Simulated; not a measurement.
A set of 12 reactions (bond dissociation), with CCSD(T)/CBS values in kJ/mol:

```tsv
reaction	ΔE
`BCI` → `[BH2]`• + `[CH2]I`•	483.0
`N[SiH2]C(=O)O` → `O=[C]O`• + `N[SiH2]`•	368.8
`C[CH2][SbH][SiH3]` → `C[CH2][SbH]`• + `[SiH3]`•	264.6
`CB(C)F` → `[CH2]B(C)F`• + H•	437.1
`[GaH2][SnH3]` → `[GaH2]`• + `[SnH3]`•	290.5
`C[SiH]([GeH3])C#N` → `[GeH3]`• + `C[SiH]C#N`•	330.6
`C=C[SiH2]Cl` → H• + `C=C[SiH]Cl`•	406.7
`C#CO` → H• + `C#C[O]`•	334.6
`F[SiH2]S[SiH](F)F` → `F[SiH](F)[S]`• + `F[SiH2]`•	412.9
`[Cl][GaH][Br]` → `[Cl][Ga][Br]`• + H•	350.4
`[CH3][SnH]([OH])[F]` → `[CH3]`• + `[OH][SnH][F]`•	318.5
`OB(F)Br` → `F[B]Br`• + `[OH]`•	645.0
```

Gas-phase electronic energies from the program, PBE0-D4/def2-TZVP geometries. CBS: MP2 limit from def2 TZ/QZ plus the TZ coupled-cluster correction, frozen cores. Small cases extrapolate CCSD(T) itself. DFT in def2-TZVPP. B3LYP here is the variant with VWN-RPA as its local correlation; programs differ in this. Open shells (•) are unrestricted, without spin–orbit coupling. Elements past krypton have def2 core potentials. Bonds to Br, Ga, Ge, I, Sb, Sn are less sure, by a few kJ/mol each and by 10 to 20 or more in all where they break to atoms, as the def2 sets lack core-valence functions. Scalar relativity is left out up to krypton. One conformer a species, not always the lowest. Close contacts that the SMILES don't draw, and that count in the energies: I···B 2.50 Å in `BCI`.

**Question.** Give the mean, mean absolute and largest difference (level minus CCSD(T)/CBS, kJ/mol) for: PBE0-D4, B3LYP-D4, ωB97X-V, r2SCAN, PBE0, HF/def2-TZVPP, MP2/def2-TZVPP, SCS-MP2/def2-TZVPP, CCSD/def2-TZVPP, CCSD(T)/def2-TZVPP, HF/def2-QZVPP, SCS-MP2/def2-QZVPP, MP2/CBS(def2), CCSD/CBS(def2). (Best estimate.)

**Answer.** Computed: 
| level | mean | mean absolute | largest |
| --- | --- | --- | --- |
| PBE0-D4 | -20.8 | 20.8 | -30.3 |
| B3LYP-D4 | -24.3 | 24.3 | -39.6 |
| ωB97X-V | -7.0 | 7.0 | -18.2 |
| r2SCAN | -32.3 | 32.3 | -48.7 |
| PBE0 | -25.4 | 25.4 | -31.0 |
| HF/def2-TZVPP | -112.7 | 112.7 | -151.2 |
| MP2/def2-TZVPP | -0.8 | 7.3 | -18.1 |
| SCS-MP2/def2-TZVPP | -1.7 | 6.7 | -16.2 |
| CCSD/def2-TZVPP | -18.1 | 18.1 | -27.0 |
| CCSD(T)/def2-TZVPP | -12.1 | 12.1 | -19.1 |
| HF/def2-QZVPP | -113.1 | 113.1 | -151.6 |
| SCS-MP2/def2-QZVPP | 5.8 | 7.5 | 18.4 |
| MP2/CBS(def2) | 11.5 | 13.1 | 30.4 |
| CCSD/CBS(def2) | -6.1 | 6.3 | -13.5 |

The largest T1 diagnostic in the set is 0.026, for `C=C[SiH]Cl`• (customary mark 0.045).

CCSD(T)/CBS is a level of theory with its own doubt, and the functionals carry their triple-zeta basis error, so these figures describe this set and don't rank the functionals.

Wall times of runs on species here (2 to 13 atoms): PBE0-D4/def2-TZVPP single point (32 runs), 0.35 to 11 s each on 2 to 4 threads; B3LYP-D4/def2-TZVPP single point (32 runs), 0.36 to 11 s each on 2 to 4 threads; MP2/def2-QZVPP single point (19 runs), 3.4 to 49 s each on 2 to 4 threads; PBE0-D4/def2-TZVP relaxation (32 runs), 1.4 to 60 s each on 2 to 4 threads; CCSD(T)/def2-QZVPP single point (13 runs), 2.7 to 97 s each on 2 to 4 threads, plus one NVIDIA H100 GPU for 3 of the runs; PBE0-D4/def2-TZVP vibrational analysis (30 runs), 1.7 s to 5.5 min each on 2 to 4 threads. They ran on various AMD EPYC, Arm Neoverse and Intel Xeon processors (where recorded). Some hosts and some GPUs were shared, and the program was a development build.
